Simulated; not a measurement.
Gas-phase electronic energies from the program, PBE0-D4/def2-TZVP geometries. CCSD(T)/CBS adds triple-zeta CCSD(T) − MP2 to the extrapolated MP2 energy (def2 sets, frozen cores). This one scheme is used for every species. DFT in def2-TZVPP. One conformer a species, not always the lowest. Close contacts that the SMILES don't draw, and that count in the energies: O···B 1.73 Å in `BC(=O)CO`.

Reaction (substitution at a C–C bond): `BC(=O)CO` + `BS` → `BSCO` + `BC=O`

`BC(=O)CO`:

```xyz
10

B    -0.281   -1.069    0.506
C     0.340    0.338    0.958
O     0.697    0.907    1.950
C     0.361    0.891   -0.479
O    -0.110   -0.368   -1.068
H     0.408   -2.049    0.526
H    -1.462   -1.223    0.681
H    -0.345    1.703   -0.660
H     1.342    1.129   -0.891
H    -0.950   -0.258   -1.523
```

`BS`:

Cartesian coordinates in Å:
```
B 0.452 -0.133 0.338
S -0.994 -0.513 -0.599
H 0.982 -1.057 0.871
H 0.861 0.981 0.423
H -1.301 0.722 -1.033
```

`BSCO`:

```xyz
9

B    -0.222   -1.650    0.534
S    -0.342   -0.037    1.214
C    -0.240    1.061   -0.252
O     0.996    1.681   -0.381
H    -0.125   -1.805   -0.648
H    -0.242   -2.563    1.300
H    -0.977    1.850   -0.107
H    -0.514    0.456   -1.122
H     1.665    1.008   -0.537
```

`BC=O`:

Z-matrix (Å, degrees):
```
B
C 1 1.538
H 1 1.192 2 118.5
H 1 1.192 2 118.5 3 171.4
O 2 1.221 1 96.8 3 -85.7
H 2 1.104 1 141.2 3 94.3
```

Problem. Is it downhill or uphill in electronic energy at CCSD(T)/CBS, and by how much? (Best estimate.)

Solution. Computed: Uphill: ΔE = +0.55 eV.

Problem. What do these levels give: PBE-D4, r2SCANh-D4, ωB97M-V, PBE0, CCSD/def2-SVP, HF/def2-TZVPP? (Best estimate.)

Solution. The program gave: PBE-D4 0.52, r2SCANh-D4 0.59, ωB97M-V 0.63, PBE0 0.61, CCSD/def2-SVP 0.77, HF/def2-TZVPP 0.55 eV.

Largest T1 diagnostic among the species: 0.021, so the coupled-cluster value is less sure than usual.

From PBE to PBE0 (25 % exact exchange), in def2-TZVPP and without D4, ΔE moves by +0.10 eV. At CCSD(T), def2-SVP lies +0.20 eV from the extrapolated value and def2-TZVPP +0.05 eV. Leaving LDA and LC-ωPBE aside and taking each functional with its dispersion term where it has one, the values, not all of them listed here, spread over 0.22 eV, from BLYP-D4 to PBE-QIDH. LDA lies +0.21 eV from PBE without D4.

Wall times of runs on species here (5 to 10 atoms): BLYP-D4/def2-TZVPP single point (4 runs), 0.55 to 3.4 s each; PBE-D4/def2-TZVPP single point (4 runs), 0.66 to 3.6 s each; LC-wPBE/def2-TZVPP single point (3 runs), 1.2 to 4 s each; B97M-V/def2-TZVPP single point (4 runs), 1.9 to 15 s each; PBE0-D4/def2-TZVP relaxation (4 runs), 4.1 s to 1.8 min each; PBE0-D4/def2-TZVP vibrational analysis (4 runs), 8 s to 3.2 min each. They ran on 2 threads of AMD EPYC 7R13 or Arm Neoverse V1. The hosts were shared with other jobs. The program was a development build.
